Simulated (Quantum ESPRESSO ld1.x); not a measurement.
The run below uses ld1.x (Quantum ESPRESSO 7.5).

```
 &input
    atom='Rh',
    iswitch=1,
    rel=1,
    lsd=1,
    dft='PZ',
    config='[Kr] 4d4 4d4 5s1 5s0.5',
    verbosity='high',
    prefix='ld1',
    max_out_wfc=37,
    file_charge='ld1.rho',
 /
```

Command: `OMP_NUM_THREADS=1 ld1.x < ld1.in > ld1.out`

Output:

```
     Program LD1 v.7.5 starts

     --------------------------- All-electron run ----------------------------

     scalar relativistic calculation

     atomic number is 45.00
     dft =PZ   lsd =1 sic =0 latt =0  beta=0.20 tr2=1.0E-14
     Exchange-correlation= PZ
                           (   1   1   0   0   0   0   0)
     mesh =2053 r(mesh) = 100.41760 a.u. xmin = -8.00 dx = 0.00800
     1 Ry =  13.60569312 eV, c = 137.03599908

     n l     nl                  e(Ry)          e(Ha)          e(eV)
     1 0     1S 1( 1.00)   -1690.895237199    -845.447618600 -23005.8017005
     2 0     2S 1( 1.00)    -244.997801511    -122.498900756  -3333.3649032
     2 1     2P 1( 3.00)    -219.695424140    -109.847712070  -2989.1085214
     3 0     3S 1( 1.00)     -43.545051650     -21.772525825   -592.4606098
     3 1     3P 1( 3.00)     -35.226999302     -17.613499651   -479.2877421
     4 0     4S 1( 1.00)      -5.824132729      -2.912066364    -79.2413626
     4 1     4P 1( 3.00)      -3.469773420      -1.734886710    -47.2086724
     3 2     3D 1( 5.00)     -21.883353585     -10.941676792   -297.7381934
     4 2     4D 1( 4.00)      -0.210694691      -0.105347346     -2.8666473
     4 2     4D 2( 4.00)      -0.204478855      -0.102239427     -2.7820765
     5 0     5S 1( 1.00)      -0.133745871      -0.066872936     -1.8197053
     5 0     5S 2( 0.50)      -0.116601430      -0.058300715     -1.5864433
     1 0     1S 2( 1.00)   -1690.894569875    -845.447284938 -23005.7926211
     2 0     2S 2( 1.00)    -244.997714356    -122.498857178  -3333.3637174
     2 1     2P 2( 3.00)    -219.695268702    -109.847634351  -2989.1064065
     3 0     3S 2( 1.00)     -43.544628233     -21.772314116   -592.4548489
     3 1     3P 2( 3.00)     -35.226578645     -17.613289322   -479.2820188
     4 0     4S 2( 1.00)      -5.823689434      -2.911844717    -79.2353313
     4 1     4P 2( 3.00)      -3.468824306      -1.734412153    -47.1957590
     3 2     3D 2( 5.00)     -21.883035751     -10.941517876   -297.7338690

     final scf error:  8.6E-15 reached in  31 iterations

     Etot =   -9559.117090 Ry,   -4779.558545 Ha, -130058.413649 eV
     Total magnetization:    0.50 Bohr mag.

     Ekin =    9897.272758 Ry,    4948.636379 Ha,  134659.255897 eV
     Encl =  -23093.398075 Ry,  -11546.699037 Ha, -314201.687372 eV
     Eh   =    3904.810913 Ry,    1952.405457 Ha,   53127.658990 eV
     Exc  =    -267.802686 Ry,    -133.901343 Ha,   -3643.641164 eV

     normalization and overlap integrals

     s(1S/1S) =  1.000000  <r> =   0.0327  <r2> =    0.0014  r(max) =   0.0212
     s(1S/2S) = -0.010472
     s(1S/3S) = -0.004291
     s(1S/4S) = -0.001830
     s(1S/5S) = -0.000459
     s(2S/2S) =  1.000000  <r> =   0.1421  <r2> =    0.0238  r(max) =   0.1202
     s(2S/3S) = -0.002606
     s(2S/4S) = -0.001074
     s(2S/5S) = -0.000268
     s(2P/2P) =  1.000000  <r> =   0.1238  <r2> =    0.0187  r(max) =   0.0961
     s(2P/3P) = -0.002133
     s(2P/4P) = -0.000804
     s(3S/3S) =  1.000000  <r> =   0.3914  <r2> =    0.1753  r(max) =   0.3511
     s(3S/4S) = -0.000700
     s(3S/5S) = -0.000171
     s(3P/3P) =  1.000000  <r> =   0.3910  <r2> =    0.1777  r(max) =   0.3455
     s(3P/4P) = -0.000576
     s(4S/4S) =  1.000000  <r> =   0.9789  <r2> =    1.0875  r(max) =   0.8810
     s(4S/5S) = -0.000101
     s(4P/4P) =  1.000000  <r> =   1.0808  <r2> =    1.3423  r(max) =   0.9393
     s(3D/3D) =  1.000000  <r> =   0.3706  <r2> =    0.1642  r(max) =   0.2921
     s(3D/4D) = -0.000318
     s(4D/4D) =  1.000000  <r> =   1.6243  <r2> =    3.3545  r(max) =   1.1472
     s(4D/4D) =  1.000000  <r> =   1.6137  <r2> =    3.3050  r(max) =   1.1472
     s(4D/3D) = -0.000320
     s(5S/5S) =  1.000000  <r> =   3.4857  <r2> =   14.3377  r(max) =   2.7002
     s(5S/5S) =  1.000000  <r> =   3.5214  <r2> =   14.7079  r(max) =   2.7002
     s(5S/1S) = -0.000457
     s(5S/2S) = -0.000267
     s(5S/3S) = -0.000171
     s(5S/4S) = -0.000100
     s(1S/1S) =  1.000000  <r> =   0.0327  <r2> =    0.0014  r(max) =   0.0212
     s(1S/2S) = -0.010472
     s(1S/3S) = -0.004291
     s(1S/4S) = -0.001830
     s(2S/2S) =  1.000000  <r> =   0.1421  <r2> =    0.0238  r(max) =   0.1202
     s(2S/3S) = -0.002606
     s(2S/4S) = -0.001074
     s(2P/2P) =  1.000000  <r> =   0.1238  <r2> =    0.0187  r(max) =   0.0961
     s(2P/3P) = -0.002133
     s(2P/4P) = -0.000804
     s(3S/3S) =  1.000000  <r> =   0.3914  <r2> =    0.1753  r(max) =   0.3511
     s(3S/4S) = -0.000700
     s(3P/3P) =  1.000000  <r> =   0.3910  <r2> =    0.1777  r(max) =   0.3455
     s(3P/4P) = -0.000576
     s(4S/4S) =  1.000000  <r> =   0.9788  <r2> =    1.0871  r(max) =   0.8810
     s(4P/4P) =  1.000000  <r> =   1.0803  <r2> =    1.3409  r(max) =   0.9393
     s(3D/3D) =  1.000000  <r> =   0.3706  <r2> =    0.1642  r(max) =   0.2921

     ------------------------ End of All-electron run ------------------------
```

Run on one thread of a shared host, so times are rough (Intel(R) Xeon(R) Processor @ 2.60GHz): 0.78 s of CPU time, 0.83 s wall, 31 iterations on 2053 mesh points.
